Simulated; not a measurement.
Problem. The mean radii <r> (bohr) of the occupied orbitals of an atom or ion are listed with their occupations. Calculated with a radial shooting solver on a logarithmic mesh with Libxc functionals: scalar-relativistic Kohn-Sham, BLYP, spin-polarised, spherical densities, point nucleus.

orbital  occ.      <r>
1s down     1  0.01176
1s up       1  0.01176
2s up       1  0.04938
2s down     1  0.04938
2p up       3  0.04751
2p down     3  0.04751
3s up       1   0.1278
3s down     1   0.1278
3p up       3   0.1346
3p down     3   0.1346
3d up       5   0.1231
3d down     5   0.1231
4s up       1   0.2740
4s down     1   0.2740
4p up       3   0.2999
4p down     3   0.2999
4d up       5   0.3095
4d down     5   0.3095
4f up       7   0.2981
4f down     7   0.2980
5s up       1   0.5476
5s down     1   0.5476
5p up       3   0.6157
5p down     3   0.6157
5d up       5   0.6882
5d down     5   0.6880
6s up       1    1.047
6s down     1    1.045
6p up       3    1.196
6p down     3    1.195
6d up       1    1.396
7s up       1    1.842
7s down     1    1.847

Name the element and its charge. Open shells, if any, are filled with parallel spins first.

Solution. Z = 101, mendelevium, charge +12: Md12+ in [Rn] 6d1 7s2. The 1s radius gives Z: for a bare nucleus <r> = (2 gamma + 1)/(2Z) with gamma = sqrt(1 - (Z/c)^2), 0.01164 bohr for Z = 101, and screening makes it slightly larger (0.01176 here). The occupations add up to 89, and the charge is Z minus that.

The run behind this took 0.4 s of wall time on one thread of Intel Xeon Platinum 8375C. The host was shared, so the time is rough.
